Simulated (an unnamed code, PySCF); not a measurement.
Reaction R1 + R2 → P1, each structure at its B3LYP-D3(BJ)/def2-TZVP stationary point, reached from a drawn start; harmonic modes at that level show minima.
R1: H2O (SMILES O), charge 0, multiplicity 1.
R2: CH3O (SMILES C[O]), charge 0, multiplicity 2.
P1, CH5O2 (SMILES C[O].O) (charge 0, multiplicity 2, Z-matrix in Å and degrees):
```
O
C 1 1.3656
H 2 1.0956 1 113.56
H 2 1.0991 3 112.50 1 -128.07
H 2 1.1082 3 108.26 4 -114.88
H 1 1.9665 2 99.79 3 -164.41
O 6 0.9701 1 153.23 2 1.83
H 7 0.9615 6 105.91 1 172.51
```

```
level                                                     reaction energy (kJ/mol)  minus MP2/CBS(aug-cc-pVTZ, aug-cc-pVQZ) + ΔCCSD(T)/aug-cc-pVTZ   cost
--------------------------------------------------------  ------------------------  --------------------------------------------------------------  -----
HF/aug-cc-pVDZ                                                               -11.1                                                            10.2      -
HF/aug-cc-pVTZ                                                                -9.2                                                            12.1      -
PBE/def2-TZVPPD                                                              -21.2                                                             0.1     ×1
PBE-D3(BJ)/def2-TZVPPD                                                       -24.0                                                            -2.8     ×1
PBE-D4/def2-TZVPPD                                                           -23.9                                                            -2.6     ×1
BLYP-D3(BJ)/def2-TZVPPD                                                      -22.0                                                            -0.7     ×1
BLYP-D4/def2-TZVPPD                                                          -22.1                                                            -0.8     ×1
revPBE/def2-TZVPPD                                                           -12.8                                                             8.4     ×1
revPBE-D3(BJ)/def2-TZVPPD                                                    -19.5                                                             1.8     ×1
revPBE-D4/def2-TZVPPD                                                        -20.3                                                             1.0     ×1
r2SCAN/def2-TZVPPD                                                           -22.0                                                            -0.8     ×2
r2SCAN-D3(BJ)/def2-TZVPPD                                                    -23.0                                                            -1.7     ×2
B3LYP/def2-TZVPPD                                                            -17.2                                                             4.0     ×1
B3LYP-D3(BJ)/def2-TZVPPD                                                     -21.7                                                            -0.5     ×1
PBE0-D4/def2-TZVPPD                                                          -21.4                                                            -0.1     ×1
B2PLYP-D3(BJ)/def2-TZVPPD                                                    -21.0                                                             0.3     ×2
SCS-MP2/aug-cc-pVDZ                                                          -19.6                                                             1.6      -
CCSD/aug-cc-pVDZ                                                             -20.9                                                             0.4      -
CCSD(T)/aug-cc-pVTZ                                                          -21.7                                                            -0.5  ×200*
MP2/CBS(aug-cc-pVTZ, aug-cc-pVQZ) + ΔCCSD(T)/aug-cc-pVTZ                     -21.3                                                             0.0  ×200*
```

 The comparison column counts from a level with limits of its own.

P less R. No zero-point or thermal terms; singlets are restricted closed shells; open shells are unrestricted. One arrangement of each flexible species, with no search for the lowest. No counterpoise correction.

Frozen-core correlation throughout. CBS: X⁻³ extrapolation of the correlation energy, Hartree–Fock from the larger set.

Programs: unnamed code; PySCF for the D3/D4 terms. Each number belongs to the level named beside it.

Costs are rough ratios of core time to PBE/def2-TZVPPD (about 18 s over the structures, on one shared machine); a dash marks a level with no comparable run of its own. A star marks coupled-cluster runs past 200 virtual orbitals, where the program's memory plan changes under this machine's limit, so their costs aren't comparable with smaller runs.
